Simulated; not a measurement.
Polarisability of the platinum ion Pt3+, [Xe] 4f14 5d7, at imaginary frequency. Method: non-relativistic Kohn-Sham, LB94 model potential, spin-unpolarised, spherical densities, point nucleus; relativity is left out, which matters for an element this heavy; computed with a radial shooting solver on a logarithmic mesh with Libxc functionals. Response by self-consistent Sternheimer equations with the Hartree and adiabatic LDA kernel.

w (hartree),alpha1(iw) (bohr^3)
0.00266,5.697
0.0143,5.696
0.0360,5.690
0.0697,5.672
0.118,5.627
0.186,5.529
0.280,5.337
0.413,4.998
0.605,4.460
0.892,3.705
1.35,2.773
2.12,1.782
3.59,0.9242
6.94,0.3639
17.5,0.09399

Static values: alpha1 = 5.697 bohr^3 (0.8442 angstrom^3; uncoupled 8.730). C6 = 32.57, triple-dipole C9 = 129.4 atomic units. One-pole (London) frequency 4 C6 / (3 alpha1^2) = 1.338 hartree, against 1.754 for minus the highest occupied eigenvalue.

Cost: the calculation behind this took 0.89 s on one thread (processor not recorded).
